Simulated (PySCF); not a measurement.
A species of formula C7H10N2 has this rotational fingerprint, computed with PBE0/pcSseg-1 in PySCF (dipole) on a GFN2-xTB geometry, gas phase:

| Quantity | Value |
| --- | --- |
| Rotational constants | A = 3601, B = 1256, C = 943.6 MHz |
| Dipole components | \|μa\| = 3.42 D, \|μb\| = 1.83 D, \|μc\| = 0.20 D |
| Inertial defect | -7.11 u·Å² |
| κ | -0.76 |

Task: Which candidate fits, each taken in the one conformer that was computed?
A. `[CH3:1][CH2:2][NH:3][c:4]1[cH:5][cH:6][cH:7][cH:8][n:9]1` with C1–C2–N3–C4 -85°, C2–N3–C4–C5 167°
B. `[CH2:1]=[C:2]([CH2:3][CH2:4][CH3:5])/[N:6]=[CH:7]/[C:8]#[N:9]` with C1–C2–C3–C4 -104°, C2–C3–C4–C5 -178°, C1–C2–N6–C7 -45°
C. `CN(C)C1=CC=CN=C1`
D. `[CH3:1][CH2:2][C:3]([C:4]#[N:5])([C:6]#[N:7])[CH2:8][CH3:9]` with C1–C2–C3–C4 59°, C2–C3–C8–C9 180°

Result: C. It is CN(C)c1cccnc1, an asymmetric top. The candidates at the same level (rigid rotor, commonest isotopes):

| SMILES | A (MHz) | B (MHz) | C (MHz) | μa (D) | μb (D) | μc (D) | Δ (u·Å²) | point group | rotor |
| --- | --- | --- | --- | --- | --- | --- | --- | --- | --- |
| CN(C)c1cccnc1 | 3601 | 1256 | 943.6 | 3.42 | 1.83 | 0.20 | -7.11 | near Cs | asymmetric top |
| C=C(CCC)/N=C/C#N | 2927 | 754.1 | 625.5 | 2.83 | 2.89 | 0.82 | -34.89 | C1 | asymmetric top |
| CCC(C#N)(C#N)CC | 1907 | 1431 | 1211 | 0.00 | 0.00 | 4.42 | -200.60 | C2v | asymmetric top |
| CCNc1ccccn1 | 4001 | 1061 | 918.8 | 0.47 | 1.67 | 0.66 | -52.56 | C1 | near-prolate asymmetric top |

`CCNc1ccccn1` has B 16 % too low; `CCC(C#N)(C#N)CC` has A 47 % too low; `C=C(CCC)/N=C/C#N` has B 40 % too low. No structure here is proved a minimum.

Time and hardware: 4 timed runs behind this (PBE0/pcSseg-1 NMR shielding; inputs of 19 atoms) needed 32 to 36 s of wall time each, on one thread (processor not recorded).
